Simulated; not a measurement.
Results of a calculation; reference values are marked as such.
Q: The table gives one normalised radial function P(r) = r R(r) of No3+ in [Rn] 5f13 (r in bohr). Level of theory: scalar-relativistic Kohn-Sham, SCAN, spin-polarised, spherical densities, finite nucleus; open shells are filled with parallel spins first (spin-orbit coupling, left out, can overturn this in heavy ions); meta-GGA in the generalised Kohn-Sham scheme; Fermi nuclear charge, rms radius 5.9 fm (estimated from 0.836 A^(1/3) + 0.57 fm) (a radial shooting solver on a logarithmic mesh with Libxc functionals).

r         P
0.001584   0.0068
0.002113   0.0106
0.002841   0.0166
0.00379    0.0255
0.005095   0.0391
0.006795   0.0580
0.009063   0.0836
0.01219    0.1163
0.01625    0.1504
0.02185    0.1764
0.02914    0.1733
0.03918    0.1157
0.05226   -0.0053
0.07026   -0.1619
0.09371   -0.2451
0.125     -0.1421
0.168      0.1439
0.2241     0.3386
0.3013     0.1464
0.4019    -0.3113
0.5404    -0.4795
0.7207    -0.0413
0.969      0.6445
1.292      0.9616
1.724      0.8084
2.318      0.4344
3.091      0.1484
4.156      0.0275

Which n and l does it have? It may be an empty orbital.

A: n = 6, l = 1: the number of nodes gives n - l - 1 = 4, the rise at small r (about r^(l+1), flatter next to the nucleus through relativity) gives l, and the extent must fit the shell. The curve is that of 6p down; the table hardly tells the two spins apart. 6p down: eigenvalue -54.752 eV, 4 radial nodes at r = 0.0517, 0.146, 0.332, 0.734 bohr, <r> = 1.51 bohr, 90 % of the charge inside 2.18 bohr.

Run time: the calculation behind this took 0.41 s of wall time on one thread (processor not recorded).
